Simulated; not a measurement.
Reactions of `CC=C(O)O`.

Calculated with an electronic-structure code (gas phase, PBE0-D4/def2-TZVP geometries, no zero-point term in ΔE). CBS: MP2 limit from def2 TZ/QZ plus the TZ coupled-cluster correction, frozen cores. This one scheme is used for every species. Each species was taken in one conformer, which may not be the lowest.

(1) Order these by ΔE at CCSD(T)/CBS, lowest first. (An estimate is asked.)
A. `CC=C(O)O` + NH₃ → `C/C=C(\N)O` + H₂O
B. `CC=C(O)O` + `OC1=C(F)C1` → `COC1=C(F)C1` + `C=C(O)O`
C. `CC=C(O)O` + `C[SiH2]N` → `CC[SiH2]N` + `C=C(O)O`
D. `CC=C(O)O` + H–F → `OC(O)=CF` + CH₄

Largest T1 diagnostic: 0.013, for `OC(O)=CF`.

Answers

(1) A (-0.11 eV), C (+0.11 eV), B (+0.46 eV), D (+0.61 eV).

Wall times of runs on species here: PBE0-D4/def2-TZVP vibrational analysis (10 runs), 0.8 s to 2.2 min each. They ran on 2 to 4 threads of various AMD EPYC, Arm Neoverse and Intel Xeon processors (where recorded). Some shared hosts; development build.
